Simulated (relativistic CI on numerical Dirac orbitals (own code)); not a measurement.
# Electric-dipole transitions in Og LXXXI

Computed by Dirac-Coulomb-Breit CI, orbitals from a KLI potential per configuration, model QED, unscaled Slater integrals (own radial code, finite nucleus).

Configuration list (outside the closed core [Ar] 3d10): 4s2.4p6.4d2, 4s2.4p6.4d.4f, 4s2.4p5.4d3, 4s2.4p5.4d2.4f, 4s.4p6.4d3, 4s.4p6.4d2.4f, 4s2.4p6.4f.5s, 4s2.4p6.4d.5s, 4s2.4p6.4d.5p, 4s2.4p5.4d2.5s, 4s2.4p6.4d.5d, 4s2.4p6.4d.5f, 4s2.4p6.5s.5p, 4s2.4p6.4d.5g, 4s2.4p6.4d.6s, 4s2.4p6.4d.7s, 4s2.4p6.4f2, 4s2.4p5.4f3, 4s.4p6.4f3, 4p6.4d4, 4p5.4d5, 4p5.4d4.4f, 4s2.4p6.4f.5p, 4s2.4p5.4f2.5p, 4s.4p6.4f2.5p, 4s2.4p6.5s2, 4s2.4p5.4f.5s2, 4s.4p6.4f.5s2, 4s2.4p6.5p2, 4s2.4p5.4f.5p2, 4s.4p6.4f.5p2, 4s.4p6.4d.5s2, 4s.4p5.4d.4f.5s2, 4p6.4d.4f.5s2, 4p6.4d2.5s2, 4p5.4d3.5s2, 4p5.4d2.4f.5s2. Double excitations out of closed p, d and f shells are left out; levels of such configurations are missing from the list, as are those of other unlisted configurations, and high levels can miss mixing partners. These lack a partner that the ground configuration has and come out too high: 4s2.4p5.4d2.5s.

| λ vac (Å) | Lower | Upper | A (s⁻¹) | E lower (eV) | E upper (eV) |
| --- | --- | --- | --- | --- | --- |
| 19.262 | 4s2.4p6.4d2 3F_2 [1] | 4s2.4p6.4d.4f 3G°_3 [38] | 1.45e+13 | 0.00 | 643.66 |
| 19.509 | 4s2.4p6.4d2 3F_3 [3] | 4s2.4p6.4d.4f 3F°_3 [80] | 7.17e+12 | 206.83 | 842.35 |
| 19.538 | 4s2.4p6.4d2 3F_3 [3] | 4s2.4p6.4d.4f 3G°_4 [79] | 5.69e+12 | 206.83 | 841.42 |
| 19.562 | 4s2.4p6.4d2 3P_0 [2] | 4s2.4p6.4d.4f 3D°_1 [39] | 1.08e+13 | 18.35 | 652.15 |
| 19.595 | 4s2.4p6.4d2 3P_2 [4] | 4s2.4p6.4d.4f 3D°_2 [81] | 8.48e+12 | 214.49 | 847.21 |
| 19.609 | 4s2.4p6.4d2 3P_1 [6] | 4s2.4p6.4d.4f 3P°_1 [82] | 8.93e+12 | 217.89 | 850.17 |
| 19.652 | 4s2.4p6.4d.4f 3G°_4 [40] | 4s2.4p5.4d2.4f 3G_4 [316] | 6.18e+12 | 665.98 | 1296.87 |
| 19.701 | 4s2.4p6.4d2 3P_1 [6] | 4s2.4p6.4d.4f 3D°_2 [81] | 3.19e+12 | 217.89 | 847.21 |
| 19.707 | 4s2.4p6.4d.4f 3F°_3 [41] | 4s2.4p6.4f2 3F_3 [318] | 7.92e+12 | 671.57 | 1300.71 |
| 19.747 | 4s2.4p6.4d.4f 3G°_4 [40] | 4s2.4p6.4f2 3H_5 [315] | 6.14e+12 | 665.98 | 1293.85 |
| 19.747 | 4s2.4p6.4d2 3P_2 [4] | 4s2.4p6.4d.4f 3F°_3 [80] | 5.27e+12 | 214.49 | 842.35 |
| 19.870 | 4s2.4p6.4d.4f 3H°_5 [42] | 4s2.4p6.4f2 1I_6 [317] | 8.76e+12 | 675.42 | 1299.38 |
| 19.878 | 4s2.4p6.4d2 1G_4 [5] | 4s2.4p6.4d.4f 3G°_4 [79] | 6.73e+12 | 217.70 | 841.42 |
| 19.946 | 4s2.4p6.4d2 3F_2 [1] | 4s2.4p6.4d.4f 3F°_2 [37] | 9.40e+12 | 0.00 | 621.60 |
| 20.006 | 4s2.4p6.4d2 1G_4 [5] | 4s2.4p6.4d.4f 1H°_5 [78] | 7.87e+12 | 217.70 | 837.43 |
| 20.048 | 4s2.4p6.4d.4f 3H°_5 [42] | 4s2.4p6.4f2 3H_5 [315] | 5.13e+12 | 675.42 | 1293.85 |
| 20.162 | 4s2.4p5.4d3 3P°_1 [8] | 4s2.4p5.4d2.4f 3F_2 [109] | 5.13e+12 | 344.70 | 959.63 |
| 20.184 | 4s2.4p5.4d3 3F°_3 [10] | 4s2.4p5.4d2.4f 3F_3 [112] | 4.37e+12 | 347.02 | 961.28 |
| 20.197 | 4s2.4p5.4d3 1H°_5 [28] | 4s2.4p5.4d2.4f 3H_6 [207] | 5.85e+12 | 563.00 | 1176.89 |
| 20.203 | 4s2.4p5.4d3 3F°_3 [10] | 4s2.4p5.4d2.4f 3G_4 [111] | 5.99e+12 | 347.02 | 960.70 |
| 20.203 | 4s2.4p5.4d3 3H°_6 [20] | 4s2.4p5.4d2.4f 3I_7 [195] | 6.10e+12 | 548.35 | 1162.02 |
| 20.213 | 4s2.4p5.4d3 3D°_2 [7] | 4s2.4p5.4d2.4f 3D_2 [104] | 3.11e+12 | 337.97 | 951.35 |
| 20.225 | 4s2.4p5.4d3 3D°_2 [7] | 4s2.4p5.4d2.4f 3F_3 [103] | 4.77e+12 | 337.97 | 951.01 |
| 20.303 | 4s2.4p5.4d3 3G°_5 [19] | 4s2.4p5.4d2.4f 3I_6 [192] | 4.64e+12 | 548.17 | 1158.85 |
| 20.430 | 4s2.4p5.4d3 3F°_4 [30] | 4s2.4p5.4d2.4f 3G_5 [209] | 4.19e+12 | 571.12 | 1177.98 |
| 20.533 | 4s2.4p5.4d3 3I°_7 [49] | 4s2.4p5.4d2.4f 3K_8 [336] | 4.70e+12 | 757.65 | 1361.48 |
| 20.602 | 4s2.4p6.4d2 3F_4 [11] | 4s2.4p5.4d3 3D°_3 [141] | 7.76e+12 | 419.77 | 1021.57 |
| 20.602 | 4s2.4p6.4d.4f 3G°_3 [38] | 4s2.4p6.4f2 3H_4 [293] | 1.16e+13 | 643.66 | 1245.46 |
| 20.685 | 4s2.4p6.4d.4f 3H°_5 [42] | 4s2.4p5.4d2.4f 3G_4 [314] | 7.32e+12 | 675.42 | 1274.81 |
| 20.691 | 4s2.4p6.4d2 1G_4 [5] | 4s2.4p5.4d3 1F°_3 [77] | 7.81e+12 | 217.70 | 816.92 |
| 20.703 | 4s2.4p6.4d2 3F_3 [3] | 4s2.4p5.4d3 3D°_2 [75] | 7.05e+12 | 206.83 | 805.70 |
| 20.770 | 4s2.4p6.4d2 3P_2 [4] | 4s2.4p5.4d3 3S°_1 [76] | 6.30e+12 | 214.49 | 811.43 |
| 20.862 | 4s2.4p6.4d.4f 3H°_4 [35] | 4s2.4p5.4d2.4f 3H_4 [213] | 5.11e+12 | 590.84 | 1185.14 |
| 20.902 | 4s2.4p6.4d2 3F_2 [1] | 4s2.4p5.4d3 3D°_1 [36] | 6.36e+12 | 0.00 | 593.17 |
| 20.931 | 4s2.4p6.4d2 3F_3 [3] | 4s2.4p5.4d3 3F°_4 [74] | 1.59e+12 | 206.83 | 799.17 |
| 20.932 | 4s2.4p6.4d2 3F_4 [11] | 4s2.4p5.4d3 3F°_4 [129] | 8.52e+12 | 419.77 | 1012.08 |
| 20.942 | 4s2.4p6.4d.4f 3H°_4 [35] | 4s2.4p5.4d2.4f 3I_5 [211] | 8.09e+12 | 590.84 | 1182.89 |
| 21.323 | 4s2.4p6.4d2 1G_4 [5] | 4s2.4p5.4d3 3F°_4 [74] | 3.49e+12 | 217.70 | 799.17 |
| 21.365 | 4s2.4p6.4d2 3F_3 [3] | 4s2.4p5.4d3 3F°_3 [67] | 2.68e+12 | 206.83 | 787.14 |
| 21.401 | 4s2.4p6.4d2 1D_2 [12] | 4s2.4p5.4d3 3D°_3 [126] | 2.68e+12 | 426.51 | 1005.86 |
| 21.494 | 4s2.4p6.4d2 3P_1 [6] | 4s2.4p5.4d3 3P°_2 [72] | 3.09e+12 | 217.89 | 794.72 |
| 21.534 | 4s2.4p6.4d2 1D_2 [12] | 4s2.4p5.4d3 3P°_2 [121] | 5.45e+12 | 426.51 | 1002.26 |
| 21.978 | 4s2.4p6.4d.4f 1H°_5 [78] | 4s2.4p5.4d2.4f 1I_6 [361] | 7.36e+12 | 837.43 | 1401.55 |
| 22.316 | 4s2.4p6.4d2 3F_4 [11] | 4s2.4p5.4d3 3G°_5 [115] | 2.57e+12 | 419.77 | 975.35 |
| 26.256 | 4s2.4p6.4d2 3F_4 [11] | 4s2.4p6.4d.4f 3G°_5 [88] | 1.77e+12 | 419.77 | 891.97 |

Terms are leading LS components. Brackets give the number of a level in order of energy, since labels repeat. The list gives strong lines, with weight on those to low levels, without lines whose two gauges differ by over a factor of 2.5, among the lowest 400 of 5247 levels, so that lines to higher ones, which can be the strongest, are missing. Levels whose partners in the same complex of configurations lie outside the list can be far off, and so can their lines. Rates are taken at the computed energies, electric ones in the length gauge.

At this charge energies of transitions that change n are usually good to better than 1 %, and those within a shell (Δn = 0) to a few per cent.

LS names give the leading component of a level, which can be under half, so a name can repeat, a term be missing and a line seem to break the LS rules.

The calculation behind this took 7.9 s on one thread of Intel Xeon Platinum 8488C (Sapphire Rapids). The host was shared, so the time is rough.
